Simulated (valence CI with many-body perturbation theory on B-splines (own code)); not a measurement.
No⁹⁶⁺: key properties

Computed by configuration interaction combined with many-body perturbation theory (CI+MBPT): four valence electrons over a frozen Dirac-Fock core [He], radial functions for each j: 11 s, 11 p, 9 d, 7 f, 5 g, 2 h, 1 i, with the one-electron correlation potential Σ1, the two-electron term Σ2, the three-electron term Σ3, Breit, model QED; selected CI, second order for the rest (own B-spline code, finite nucleus).

The last digits are not significant, and no measured levels were compared; by estimate large intervals hold to a few tenths of a per cent, small ones and those within an open d or f shell to about a per cent. Among the levels kept, up to 330 cm⁻¹ of a level comes from second order outside the variational space, and about a tenth of that is noise between levels of different J, which matters for small intervals.

Levels are named by their leading jj configuration (3d3/2^4 stands for four electrons in 3d with j = 3/2), which in mixed levels can hold well under half, so a name can repeat and another be missing.

Rates and lifetimes use the calculated energies. Strong lines usually hold to 10 to 20 %, long lifetimes can be off by a factor of two.

(1) What is the ground level?

(2) What are the static dipole polarisabilities of the lowest levels?

(3) What is the ionisation energy?

(4) How well does LS coupling describe the low levels?

(5) Name the longest-lived excited levels whose lifetime is computed, and their main decay.

Results:

(1) (2s^2 2p1/2^2) J=0, composition 67 % 2s2 2p2 3P + 33 % 2s2 2p2 1S.

(2) (2s^2 2p1/2^2) J=0 9.13e-06 bohr³, of which the core gives 4.04e-08.

(3) 40497 eV; NIST lists 40500 ± 400 eV (theoretical).

(4) Among the lowest 20 levels the leading LS term, summed over configurations, holds 69 % on average. For single configurations the figures are 69 % in LS and 100 % in jj coupling. Terms mix most in the J = 1 level at 7404 eV, where the leading one holds 32 %.

(5) (2s^2 2p1/2 2p3/2) J=2 at 6753 eV lives 26.2 ps, mostly by E2 to (2s^2 2p1/2^2) J=0; (2s 2p1/2^2 2p3/2) J=2 at 7263 eV lives 12.4 ps, mostly by E1 to (2s^2 2p1/2 2p3/2) J=1.

Time and hardware: the run behind this needed 3 min of wall time on one thread of Arm Neoverse V1. The host was shared, so the time is rough.
